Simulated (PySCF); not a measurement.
Choosing a molecule for a target property.

Each SMILES stands for a single optimised conformer of the isolated species, non-relativistic unless stated. Electronic properties by PySCF.

Dipoles, sizes and rotational constants follow the conformer. The torsions of the flexible species, by atom-mapped SMILES:
- `[CH3:1][c:2]1[cH:3][cH:4][cH:5][c:6]([NH2:7])[cH:8]1`: H–N7–C6–C5 -22°, H–N7–C6–C5 -161°
- `[CH3:1][CH2:2][SiH2:3][CH2:4][Cl:5]`: C1–C2–Si3–C4 180°, C2–Si3–C4–Cl5 -60°
- `[F:1][C:2]([F:3])([F:4])[O:5][C:6]1=[CH:7][CH2:8][CH2:9][CH+:10]1`: F1–C2–O5–C6 180°, C2–O5–C6–C7 0°
- `[CH:1]#[C:2][CH2:3][N:4]([CH3:5])[CH2:6][C:7]#[CH:8]`: C2–C3–N4–C5 68°, C3–N4–C6–C7 -62°
- `[H]\[N:8]=[CH:7]/[CH:6]=[CH:5]/[CH:4]=[CH:3]/[CH:2]=[CH2:1]`: C1–C2–C3–C4 180°, C3–C4–C5–C6 180°, C5–C6–C7–N8 180°
- `[CH3:1][CH:2]=[C:3]=[CH:4][C@H:5]([CH3:6])[C:7]#[N:8]`: C3–C4–C5–C6 -130°
- `[CH3:1][C:2]#[C:3][Si@:4]([NH2:5])([SiH3:6])[PH2:7]`: H–N5–Si4–C3 77°, H–N5–Si4–C3 -65°, H–P7–Si4–C3 -25°, H–P7–Si4–C3 67°

The conformers of `CC1(C)C=C[SiH2]N1` and `C[C@H]1CCC=C1C#N` aren't listed.

Question: Wanted: HOMO energy between -7.7 eV and -7 eV (PBE0/def2-SVPD) and lowest singlet excitation below 5.8 eV (TDDFT PBE0/def2-SVPD), at GFN2-xTB geometries. Which candidate meets both?
A. `CC1=CC(N)=CC=C1`
B. `C[C@H]1CCC=C1C#N`
C. `CC1=C(F)[P@@]1(C)=O`
D. `CC1(C)C=C[SiH2]N1`
E. `FC(F)(F)OC1=CCC[CH+]1`
F. `C#Cc1n[nH]nc1[SiH3]`
G. `CC[SiH2]CCl`

Answer: F. Computed values:
| species | HOMO energy | lowest singlet excitation |
| --- | --- | --- |
| FC(F)(F)OC1=CCC[CH+]1 | -13.69 eV | 4.14 eV |
| CC[SiH2]CCl | -7.95 eV | 6.68 eV |
| CC1=C(F)[P@@]1(C)=O | -7.77 eV | 5.99 eV |
| C[C@H]1CCC=C1C#N | -7.55 eV | 5.86 eV |
| C#Cc1n[nH]nc1[SiH3] | -7.44 eV | 5.70 eV |
| CC1(C)C=C[SiH2]N1 | -6.53 eV | 5.28 eV |
| CC1=CC(N)=CC=C1 | -5.85 eV | 4.83 eV |

Question: Wanted: smallest rotational constant above 1.1 GHz (GFN2-xTB) and HOMO–LUMO gap above 6 eV (PBE0/def2-SVPD), at GFN2-xTB geometries. Which candidate meets both?
A. `O=[P@]1(C(C)=C1F)C`
B. `C#CCN(C)CC#C`
C. `C1CC=C([CH+]1)OC(F)(F)F`
D. `C#CC1=NNN=C1[SiH3]`
E. `[H]\N=C/C=C/C=C/C=C`
F. `c1ccc(cc1N)C`

Answer: A. Computed values:
| species | smallest rotational constant | HOMO–LUMO gap |
| --- | --- | --- |
| [H]\N=C/C=C/C=C/C=C | 0.560 GHz | 4.26 eV |
| C1CC=C([CH+]1)OC(F)(F)F | 0.748 GHz | 4.62 eV |
| C#CC1=NNN=C1[SiH3] | 0.985 GHz | 6.51 eV |
| C#CCN(C)CC#C | 1.056 GHz | 7.15 eV |
| c1ccc(cc1N)C | 1.228 GHz | 5.87 eV |
| O=[P@]1(C(C)=C1F)C | 1.410 GHz | 7.52 eV |

Question: Wanted: lowest triplet excitation (Tamm–Dancoff) between 4 eV and 5 eV (TDA PBE0/def2-SVPD) and electronic spatial extent ⟨r²⟩ about the centre of nuclear charge above 1140 bohr² (PBE0/def2-SVPD), at GFN2-xTB geometries. Which candidate meets both?
A. `Cc1cccc(N)c1`
B. `CC=C=C[C@H](C)C#N`
C. `CC1=C(F)[P@@]1(C)=O`
D. `C#CCN(C)CC#C`
E. `C#Cc1n[nH]nc1[SiH3]`
F. `FC(F)(F)OC1=CCC[CH+]1`

Answer: B. Computed values:
| species | lowest triplet excitation (Tamm–Dancoff) | electronic spatial extent ⟨r²⟩ about the centre of nuclear charge |
| --- | --- | --- |
| FC(F)(F)OC1=CCC[CH+]1 | 2.16 eV | 1468 bohr² |
| Cc1cccc(N)c1 | 3.90 eV | 980 bohr² |
| C#Cc1n[nH]nc1[SiH3] | 4.06 eV | 1130 bohr² |
| CC=C=C[C@H](C)C#N | 4.54 eV | 1407 bohr² |
| CC1=C(F)[P@@]1(C)=O | 4.84 eV | 946 bohr² |
| C#CCN(C)CC#C | 5.36 eV | 1149 bohr² |

Question: Wanted: static isotropic polarisability below 83 au (PBE0/def2-SVPD) and dipole moment below 2 D (PBE0/def2-SVPD), at GFN2-xTB geometries. Which candidate meets both?
A. `CC[SiH2]CCl`
B. `[P@]1(=O)(C)C(C)=C1F`
C. `[nH]1nc(C#C)c([SiH3])n1`
D. `N[Si@@](P)(C#CC)[SiH3]`
E. `C#CCN(C)CC#C`
F. `[H]\N=C/C=C/C=C/C=C`

Answer: A. Computed values:
```csv
species,static isotropic polarisability,dipole moment
[P@]1(=O)(C)C(C)=C1F,72.6 au,4.33 D
CC[SiH2]CCl,78.3 au,1.73 D
C#CCN(C)CC#C,87.4 au,0.61 D
[nH]1nc(C#C)c([SiH3])n1,91.7 au,0.32 D
[H]\N=C/C=C/C=C/C=C,128.5 au,3.56 D
N[Si@@](P)(C#CC)[SiH3],130.9 au,2.59 D
```

Cost: 11 timed runs behind this (TDDFT PBE0/def2-SVPD; inputs of 13 to 18 atoms) needed 29 s to 2.1 min of wall time each (median 44 s), on one thread of Arm Neoverse N1 or Arm Neoverse V1 (where recorded). Some hosts were shared with other jobs, which can slow a run.
